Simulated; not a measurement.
Results of a calculation; reference values are marked as such.
Initial-state core-level shifts of neutral copernicium when its valence configuration changes from [Rn] 5f14 6d10 7s2. Level of theory: Dirac Kohn-Sham, PBEsol, spin-unpolarised, spherical densities, finite nucleus; open shells fill j = l - 1/2 first; Fermi nuclear charge, rms radius 6.07 fm (estimated from 0.836 A^(1/3) + 0.57 fm) (a radial shooting solver on a logarithmic mesh with Libxc functionals). Shifts are changes of the shell-averaged eigenvalues in eV (positive: less bound); the change of the density at the nucleus, which sets a Mossbauer isomer shift, is in e/bohr^3, on a base of 3.493e+07.

valence                     3s       3d       4s       5p  density at nucleus
5f14 6d10 7s1.5 7p0.5   -0.678   -0.677   -0.682   -0.682                -702
5f14 6d10 7s1 7p1       -1.322   -1.320   -1.330   -1.329               -1425
5f12 6d10 7s2 7p2      -26.042  -26.033  -25.431  -22.849               +3327
5f14 6d9 7s2 7p1        -3.011   -3.019   -3.002   -2.987                +509
5f13 6d9 7s2 7p2       -15.932  -15.938  -15.634  -14.384               +2200
5f13 6d10 7s2 7p1      -12.796  -12.791  -12.514  -11.293               +1594
5f14 6d10 7p2           -2.533   -2.530   -2.548   -2.548               -2925
5f13.5 6d10 7s2 7p0.5   -6.339   -6.336   -6.204   -5.610                +780
5f13.5 6d8.5 7s2 7p2   -10.956  -10.969  -10.801  -10.172               +1642

Cost: 10 timed runs behind this took 0.26 to 0.29 s of wall time each (median 0.28 s), on one thread (processor not recorded).
